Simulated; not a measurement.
The hafnium ion Hf13+, 59 electrons, occupied as [Kr] 4d10 4f11 5s2 (the NIST ground configuration). Method: Dirac Kohn-Sham, RPBE, spin-unpolarised, spherical densities, finite nucleus; open shells fill j = l - 1/2 first; Fermi nuclear charge, rms radius 5.347 fm; computed with a radial shooting solver on a logarithmic mesh with Libxc functionals.

Radial electron density D(r) = 4 pi r^2 rho(r):

```
   r/bohr * D(r) (the largest magnitude, 131, reaches the edge; | marks zero)
0.0007966 | *
 0.001046 |  *
 0.001362 |    *
 0.001787 |      *
 0.002346 |         *
 0.003079 |              *
 0.004009 |                   *
 0.005263 |                          *
 0.006908 |                                 *
 0.009067 |                                      *
  0.01181 |                                         *
   0.0155 |                                         *
  0.02034 |                                      *
   0.0267 |                                     *
  0.03477 |                                         *
  0.04563 |                                                  *
   0.0599 |                                                      *
  0.07862 |                                                *
   0.1024 |                                         *
   0.1344 |                                              *
   0.1764 |                                                *
   0.2315 |                                  *
   0.3015 |                        *
   0.3957 |                           *
   0.5194 |                         *
   0.6817 |             *
   0.8877 |     *
    1.165 | *
    1.529 *
    2.007 *
    2.614 *
```

D(r) has 4 maxima, at r = 0.0130, 0.0585, 0.163, 0.436 bohr, and minima at 0.0252, 0.106, 0.309 bohr, inside which lie 2.01, 11.13, 29.79 electrons.

Cost: the run behind this took 0.15 s on one thread (processor not recorded).
